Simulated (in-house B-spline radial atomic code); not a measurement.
Configurations of Fr⁴⁺, with energies counted from [Xe] 4f14 5d10 6s2 (6p1/2)2 (6p3/2)1. Method: Dirac-Hartree-Fock, average of each configuration as written, Fermi nucleus of rms radius 5.6951 fm. Calculated with an all-electron radial atomic-structure program (B-spline basis). Energies include first-order Breit, QED and recoil terms.

Occupations are held fixed; configurations that lie above the ionisation limit could autoionise.

```tsv
configuration	E - E(ref) (eV)	highest orbital	its <r> (bohr)
[Xe] 4f14 5d10 6s2 (6p1/2)1 (6p3/2)2	5.3842	6p3/2	2.077
[Xe] 4f14 5d10 6s2 (6p3/2)3	11.72	6p3/2	2.071
[Xe] 4f14 5d10 6s2 (6p1/2)1 (6p3/2)1 (6d5/2)1	24.09	6d5/2	2.818
[Xe] 4f14 5d10 6s2 (6p3/2)2 (10d3/2)1	55.867	10d3/2	15.88
[Xe] 4f14 5d10 6s1 (6p1/2)1 (6p3/2)2 (8f5/2)1	68.418	8f5/2	11.22
[Xe] 4f14 (5d3/2)4 (5d5/2)5 6s2 (6p1/2)1 (6p3/2)2 (10d3/2)1	103.58	10d3/2	15.74
```

Task: Order these further configurations by energy, lowest first.
A. [Xe] 4f14 (5d3/2)4 (5d5/2)5 (5f7/2)1 6s2 (6p3/2)3
B. [Xe] 4f14 (5d3/2)4 (5d5/2)5 6s2 (6p1/2)1 (6p3/2)2 (8d3/2)1
C. [Kr] (4d3/2)4 (4d5/2)5 4f14 5s2 5p6 5d10 6s2 (6p1/2)1 (6p3/2)2 (9d3/2)1
D. [Xe] 4f14 5d10 6s1 (6p1/2)1 (6p3/2)3
E. [Kr] (4d3/2)3 (4d5/2)6 4f14 5s2 5p6 5d10 6s2 (6p3/2)3 (10f7/2)1

Result: D (26.523 eV), A (84.246 eV), B (97.908 eV), C (618.47 eV), E (660.61 eV).

Task: How far above the reference does [Xe] 4f14 5d10 6s1 (6p1/2)1 (6p3/2)2 (9d3/2)1 lie?

Result: 68.266 eV; its least bound orbital is 9d3/2 with <r> = 11.68 bohr.

Task: How far above the reference does [Kr] (4d3/2)4 (4d5/2)5 4f14 5s2 5p6 5d10 (5g9/2)1 6s2 (6p1/2)2 (6p3/2)1 lie?

Result: 606.88 eV; its least bound orbital is 5g9/2 with <r> = 5.36 bohr.

Timing: 14 timed runs behind this took 2 to 4.6 s of wall time each (median 2.5 s), on one thread (processor not recorded).
